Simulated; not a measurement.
Ge3C4 was relaxed with PBE0-D4 (def2-SVP, def2-SVPD) in these states: charge -1 doublet, neutral quintet, neutral singlet, neutral triplet. The geometries follow in no particular order.

A:

```tsv
atom	x (Å)	y (Å)	z (Å)
Ge1	-0.982	-1.277	1.457
Ge2	1.242	1.240	-1.280
Ge3	-1.207	0.170	-0.823
C4	0.246	-1.467	-0.149
C5	0.895	-0.734	-0.948
C6	0.227	1.401	0.472
C7	-0.421	0.666	1.270
```

B:

Cartesian coordinates in Å:
```
Ge 0.708 -1.889 1.014
Ge -0.679 2.055 -0.641
Ge -0.108 -0.620 -1.388
C 1.348 -0.171 0.278
C 0.935 1.001 -0.214
C -1.308 0.398 0.230
C -0.896 -0.774 0.722
```

C:

```
atom   x (Å)   y (Å)   z (Å)
 Ge1   1.444  -0.676   1.387
 Ge2  -1.556   0.979  -1.043
 Ge3   0.337  -0.919  -1.042
  C4   1.319   0.807   0.044
  C5   0.392   1.319  -0.707
  C6  -1.432  -0.500   0.305
  C7  -0.505  -1.011   1.056
```

D:

Cartesian coordinates in Å:
```
Ge -1.0653 1.1737 -1.6954
Ge 1.5191 0.1006 1.4633
Ge -1.6441 -1.3519 -0.9170
C -1.0291 -0.9461 0.8385
C -0.1688 -0.6462 1.7134
C 1.6548 0.7443 -0.2790
C 0.7334 0.9255 -1.1239
```

Task: Judge from the bond lengths which geometry belongs to which state (an estimate).

Result: A is the neutral singlet (Ge3–C6 2.291 Å, Ge2–Ge3 2.711 Å, Ge1–C4 2.031 Å); B is the neutral triplet (Ge3–C6 2.257 Å, Ge2–Ge3 2.836 Å, Ge1–C4 1.975 Å); C is the charge -1 doublet (Ge3–C6 2.263 Å, Ge2–Ge3 2.681 Å, Ge1–C4 2.005 Å); D is the neutral quintet (Ge3–C6 3.960 Å, Ge2–Ge3 4.217 Å, Ge1–C4 3.304 Å).

At PBE0-D4/def2-TZVP a singlet lies 1.91 eV below the neutral triplet. At PBE0-D4/def2-TZVP a singlet lies 3.30 eV below the neutral quintet. These are the stationary points nearest to one start from a short search; other shapes may lie lower in each state.

Wall times with 7 atoms in the input: PBE0-D4/def2-SVPD relaxation, 48 s; PBE0-D4/def2-SVP relaxation (3 runs), 25 s to 3 min each. They ran on 4 threads of Arm Neoverse V2. Launch command: `dft run in.yaml --threads 4 --pin off --events-out ev --progress --plain --max-ram 4787MiB`. This isn't a like-for-like benchmark. The hosts were shared with other jobs. The program was a development build.
